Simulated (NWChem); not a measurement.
|  | SMILES | formula | geometry optimised at |
|---|---|---|---|
| A | [O]=[W]([Cl])([Cl])([Cl])[Cl] | WOCl4 | PBE0/def2-SVP |
| B | [OH][HfH3] | HfH4O | PBE0/def2-SVP |
| C | [Br][Al]([Br])[Cl] | AlBr2Cl | B3LYP/6-31G* (spherical d) |
| D | [Sb]#[Sb] | Sb2 | PBE0/def2-SVP |

**Question.** Rank by lowest singlet excitation energy, lowest first, as NWChem gives it at PBE/def2-SVP, full TDDFT; def2 core potentials past Kr.

**Answer.** D (2.37 eV), A (2.63 eV), B (4.29 eV), C (5.21 eV)
